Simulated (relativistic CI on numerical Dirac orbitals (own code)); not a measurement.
## Slater and spin-orbit integrals, Am LXXXIX

Method of calculation: Dirac-Coulomb-Breit CI, separate exchange-only KLI orbitals for each configuration, model QED, unscaled Slater integrals (own radial code, finite nucleus).

Slater integrals F^k, G^k are unscaled and averaged over j, outside the closed core 1s2; ζ comes from projecting the Hamiltonian with its Breit term on Σ l·s of the shell.

- 2s2.2p3: F^2(2p,2p) = 1.8774e+06, ζ(2p) = 2.5257e+07 cm⁻¹; <r>(2p) = 0.04874, <r^2>(2p) = 0.00294 (bohr units).
- 2s.2p4: F^2(2p,2p) = 1.8764e+06, G^1(2s,2p) = 2.098e+06, ζ(2p) = 2.5235e+07 cm⁻¹; <r>(2s) = 0.05248, <r^2>(2s) = 0.003326, <r>(2p) = 0.04876, <r^2>(2p) = 0.002944 (bohr units).
- 2p5: ζ(2p) = 2.5214e+07 cm⁻¹; <r>(2p) = 0.04881, <r^2>(2p) = 0.002949 (bohr units).

Averages of the first 10 configurations, taken without configuration mixing, which lowers the lowest level and can move excited configurations by several eV; other configurations of the list can lie among them:

```tsv
Configuration	Parity	States	Average energy above the lowest level (eV)
2s2.2p3	odd	20	4677.6
2s.2p4	even	30	8365.5
2p5	odd	6	12141.1
2s2.2p2.3s	even	30	20593.5
2s2.2p2.3p	odd	90	21676.8
2p4.3s	even	30	27976.3
2s2.2p2.3d	even	150	22456.7
2p4.3p	odd	90	29039.7
2p4.3d	even	150	29820.8
2s.2p3.3s	odd	80	24240.8
```

The calculation behind this took 1 s on one thread (processor not recorded).
